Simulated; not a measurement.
Relaxation of GeH3O3 (intended: SMILES [OH][Ge]([OH])[OH]; every atom displaced at random, sigma 0.30 A). Method: PBE0/def2-TZVP, unrestricted.

Input:
```yaml
crystal:
  periodic: [false, false, false]
  atoms:
    - { symbol: O, position_ang: [-1.2309, -0.5882, -0.8929] }
    - { symbol: Ge, position_ang: [-0.0922, -0.0569, 0.88] }
    - { symbol: O, position_ang: [-0.4008, 1.3436, -0.1995] }
    - { symbol: O, position_ang: [1.0354, -0.7842, 0.3369] }
    - { symbol: H, position_ang: [-1.9608, -0.5498, -0.5747] }
    - { symbol: H, position_ang: [0.7519, 2.0438, 0.4346] }
    - { symbol: H, position_ang: [1.8974, -1.4082, 0.0156] }
basis:
  gaussian: { orbitals: def2-TZVP }
hamiltonian:
  xc: pbe0
magnetization:
  spin_polarized: true
  initial_magnetization: 1
relax:
  f_tol: 0.004
  max_steps: 150
  escape_saddle: false
```

Output:

```
[...]
relax step   7: F+E_penalty+E_count = -62698.47224288 eV  Δ(F+E_penalty+E_count) = -3.567e-2 eV  max|allowed force component| = 8.972e-2 eV/Å  Δτ_max = 0.1415 Å  (34 SCF iters, accepted)
these checks for a lower state are left out or cut short: starts, cluster_reference, orbital_swaps, neighbouring_geometries, increment
integrals: 0.07 GiB planned
986 factors; their error is unknown
mean field: 0.95 GiB planned
mean field -62698.47841600 eV, -2304.1265832331 hartree, gradient 1.2e-5 eV, S^2 0.753365; 0 other end points of the search recorded, 0 dependent functions left out
the calculation of the forces begins
reference -62698.47843977 eV, -2304.1265841064 hartree; 30, 29 occupied and 129, 130 virtual orbitals, 986 factors
relax step   8: F+E_penalty+E_count = -62698.47841600 eV  Δ(F+E_penalty+E_count) = -6.173e-3 eV  max|allowed force component| = 5.584e-2 eV/Å  Δτ_max = 0.0928 Å  (34 SCF iters, accepted)
these checks for a lower state are left out or cut short: starts, cluster_reference, orbital_swaps, neighbouring_geometries, increment
integrals: 0.07 GiB planned
986 factors; their error is unknown
mean field: 0.95 GiB planned
mean field -62698.47352242 eV, -2304.1264033970 hartree, gradient 1.3e-5 eV, S^2 0.753305; 0 other end points of the search recorded, 0 dependent functions left out
the calculation of the forces begins
reference -62698.47354632 eV, -2304.1264042755 hartree; 30, 29 occupied and 129, 130 virtual orbitals, 986 factors
relax step   9: F+E_penalty+E_count = -62698.47352242 eV  Δ(F+E_penalty+E_count) = +4.894e-3 eV  max|allowed force component| = 2.811e-1 eV/Å  Δτ_max = 0.0454 Å  (35 SCF iters, rejected (line search))
these checks for a lower state are left out or cut short: starts, cluster_reference, orbital_swaps, neighbouring_geometries, increment
integrals: 0.07 GiB planned
986 factors; their error is unknown
mean field: 0.95 GiB planned
mean field -62698.47949249 eV, -2304.1266227933 hartree, gradient 1.2e-5 eV, S^2 0.753389; 0 other end points of the search recorded, 0 dependent functions left out
the calculation of the forces begins
reference -62698.47951632 eV, -2304.1266236690 hartree; 30, 29 occupied and 129, 130 virtual orbitals, 986 factors
relax step  10: F+E_penalty+E_count = -62698.47949249 eV  Δ(F+E_penalty+E_count) = -1.076e-3 eV  max|allowed force component| = 1.672e-1 eV/Å  Δτ_max = 0.0220 Å  (34 SCF iters, accepted)
these checks for a lower state are left out or cut short: starts, cluster_reference, orbital_swaps, neighbouring_geometries, increment
integrals: 0.07 GiB planned
986 factors; their error is unknown
mean field: 0.95 GiB planned
mean field evaluation 128: about -62698.1985 eV, gradient 3.7e-2 eV
mean field -62698.48083673 eV, -2304.1266721933 hartree, gradient 1.5e-5 eV, S^2 0.753395; 0 other end points of the search recorded, 0 dependent functions left out
the calculation of the forces begins
reference -62698.48086058 eV, -2304.1266730697 hartree; 30, 29 occupied and 129, 130 virtual orbitals, 986 factors
relax step  11: F+E_penalty+E_count = -62698.48083673 eV  Δ(F+E_penalty+E_count) = -1.344e-3 eV  max|allowed force component| = 1.816e-2 eV/Å  Δτ_max = 0.0461 Å  (34 SCF iters, accepted)
these checks for a lower state are left out or cut short: starts, cluster_reference, orbital_swaps, neighbouring_geometries, increment
integrals: 0.07 GiB planned
986 factors; their error is unknown
mean field: 0.95 GiB planned
mean field -62698.48109606 eV, -2304.1266817232 hartree, gradient 1.3e-5 eV, S^2 0.753385; 0 other end points of the search recorded, 0 dependent functions left out
the calculation of the forces begins
reference -62698.48111990 eV, -2304.1266825994 hartree; 30, 29 occupied and 129, 130 virtual orbitals, 986 factors
relax step  12: F+E_penalty+E_count = -62698.48109606 eV  Δ(F+E_penalty+E_count) = -2.593e-4 eV  max|allowed force component| = 5.405e-3 eV/Å  Δτ_max = 0.0239 Å  (34 SCF iters, accepted)
these checks for a lower state are left out or cut short: starts, cluster_reference, orbital_swaps, neighbouring_geometries, increment
integrals: 0.07 GiB planned
986 factors; their error is unknown
mean field: 0.95 GiB planned
mean field -62698.48104929 eV, -2304.1266800047 hartree, gradient 2.0e-5 eV, S^2 0.753390; 0 other end points of the search recorded, 0 dependent functions left out
the calculation of the forces begins
reference -62698.48107317 eV, -2304.1266808821 hartree; 30, 29 occupied and 129, 130 virtual orbitals, 986 factors
relax step  13: F+E_penalty+E_count = -62698.48104929 eV  Δ(F+E_penalty+E_count) = +4.677e-5 eV  max|allowed force component| = 7.429e-2 eV/Å  Δτ_max = 0.0371 Å  (34 SCF iters, rejected (line search))
these checks for a lower state are left out or cut short: starts, cluster_reference, orbital_swaps, neighbouring_geometries, increment
integrals: 0.07 GiB planned
986 factors; their error is unknown
mean field: 0.95 GiB planned
mean field -62698.48115159 eV, -2304.1266837639 hartree, gradient 1.2e-5 eV, S^2 0.753395; 0 other end points of the search recorded, 0 dependent functions left out
the calculation of the forces begins
reference -62698.48117543 eV, -2304.1266846403 hartree; 30, 29 occupied and 129, 130 virtual orbitals, 986 factors
relax step  14: F+E_penalty+E_count = -62698.48115159 eV  Δ(F+E_penalty+E_count) = -5.553e-5 eV  max|allowed force component| = 2.192e-2 eV/Å  Δτ_max = 0.0141 Å  (35 SCF iters, accepted)
these checks for a lower state are left out or cut short: starts, cluster_reference, orbital_swaps, neighbouring_geometries, increment
integrals: 0.07 GiB planned
986 factors; their error is unknown
mean field: 0.95 GiB planned
mean field evaluation 160: about -62698.4812 eV, gradient 1.3e-5 eV
mean field -62698.48117597 eV, -2304.1266846601 hartree, gradient 1.3e-5 eV, S^2 0.753389; 0 other end points of the search recorded, 0 dependent functions left out
the calculation of the forces begins
reference -62698.48119985 eV, -2304.1266855376 hartree; 30, 29 occupied and 129, 130 virtual orbitals, 986 factors
relax step  15: F+E_penalty+E_count = -62698.48117597 eV  Δ(F+E_penalty+E_count) = -2.439e-5 eV  max|allowed force component| = 3.296e-2 eV/Å  Δτ_max = 0.0179 Å  (34 SCF iters, accepted)
these checks for a lower state are left out or cut short: starts, cluster_reference, orbital_swaps, neighbouring_geometries, increment
integrals: 0.07 GiB planned
986 factors; their error is unknown
mean field: 0.95 GiB planned
mean field -62698.48121584 eV, -2304.1266861251 hartree, gradient 1.2e-5 eV, S^2 0.753387; 0 other end points of the search recorded, 0 dependent functions left out
the calculation of the forces begins
reference -62698.48123971 eV, -2304.1266870023 hartree; 30, 29 occupied and 129, 130 virtual orbitals, 986 factors
relax step  16: F+E_penalty+E_count = -62698.48121584 eV  Δ(F+E_penalty+E_count) = -3.986e-5 eV  max|allowed force component| = 1.066e-2 eV/Å  Δτ_max = 0.0039 Å  (36 SCF iters, accepted)
these checks for a lower state are left out or cut short: starts, cluster_reference, orbital_swaps, neighbouring_geometries, increment
integrals: 0.07 GiB planned
986 factors; their error is unknown
mean field: 0.95 GiB planned
mean field -62698.48122199 eV, -2304.1266863510 hartree, gradient 2.1e-5 eV, S^2 0.753386; 0 other end points of the search recorded, 0 dependent functions left out
the calculation of the forces begins
reference -62698.48124585 eV, -2304.1266872281 hartree; 30, 29 occupied and 129, 130 virtual orbitals, 986 factors
relax step  17: F+E_penalty+E_count = -62698.48122199 eV  Δ(F+E_penalty+E_count) = -6.147e-6 eV  max|allowed force component| = 3.758e-4 eV/Å  Δτ_max = 0.0021 Å  (26 SCF iters, accepted)
integrals: 0.07 GiB planned
986 factors; their error is unknown
mean field: 0.95 GiB planned
mean field evaluation 192: about -62698.4812 eV, gradient 1.3e-4 eV
mean field -62698.48122199 eV, -2304.1266863510 hartree, gradient 2.5e-5 eV, S^2 0.753386; 1 other end points of the search recorded, 0 dependent functions left out
the calculation of the forces begins
reference -62698.48124585 eV, -2304.1266872281 hartree; 30, 29 occupied and 129, 130 virtual orbitals, 986 factors
Total energy: -62698.48124585 eV, -2304.1266872281 hartree
Atom 0 at    -1.230107    -0.923604    -0.604981 Å, force     0.000242    -0.000112     0.000038 eV/Å
Atom 1 at    -0.131911    -0.070797     0.503145 Å, force     0.000078    -0.000112     0.000305 eV/Å
Atom 2 at    -0.168315     1.645572     0.040637 Å, force    -0.000247    -0.000376    -0.000210 eV/Å
Atom 3 at     1.507866    -0.660256     0.150150 Å, force    -0.000011    -0.000057    -0.000307 eV/Å
Atom 4 at    -2.100009    -0.515934    -0.650245 Å, force    -0.000183     0.000334    -0.000116 eV/Å
Atom 5 at     0.560882     2.145619     0.419129 Å, force     0.000090     0.000321     0.000136 eV/Å
Atom 6 at     1.561595    -1.620501     0.142165 Å, force     0.000030     0.000002     0.000153 eV/Å
Dipole moment:    -0.085489    -0.047851     0.322381 e Å
```

Vibrations at the relaxed geometry, end of the output:

```
the calculation of the forces begins
reference -62698.48124293 eV, -2304.1266871208 hartree; 30, 29 occupied and 129, 130 virtual orbitals, 986 factors
Total energy: -62698.48124403 eV, -2304.1266871612 hartree
Atom 0 at    -1.230107    -0.923604    -0.604981 Å, force     0.000157    -0.000146     0.000016 eV/Å
Atom 1 at    -0.131911    -0.070797     0.503145 Å, force     0.000059    -0.000227     0.000262 eV/Å
Atom 2 at    -0.168315     1.645572     0.040637 Å, force    -0.000209    -0.000348    -0.000183 eV/Å
Atom 3 at     1.507866    -0.660256     0.150150 Å, force     0.000022     0.000032    -0.000278 eV/Å
Atom 4 at    -2.100009    -0.515934    -0.650245 Å, force    -0.000138     0.000352    -0.000091 eV/Å
Atom 5 at     0.560882     2.145619     0.419129 Å, force     0.000102     0.000329     0.000112 eV/Å
Atom 6 at     1.561595    -1.620500     0.142165 Å, force     0.000007     0.000007     0.000162 eV/Å
Dipole moment:    -0.085489    -0.047852     0.322381 e Å
Vibrations: 87.56 90.50 143.14 250.60 251.16 268.27 676.27 699.28 699.37 874.05 888.29 888.63 3875.45 3875.70 3877.51 cm⁻¹, zero-point energy 1.081500 eV
```

Outcome: the intended bonds are there; minimum. <S²> = 0.75. Bonds are judged by distance (1.2 times the sum of covalent radii, 1.32 for bridging hydrogen, 1.5 where pieces are held stiffly; atoms across a flat four-ring of two O, N, S or halogen bridges, and doubly bridged s-block atoms, are not joined).
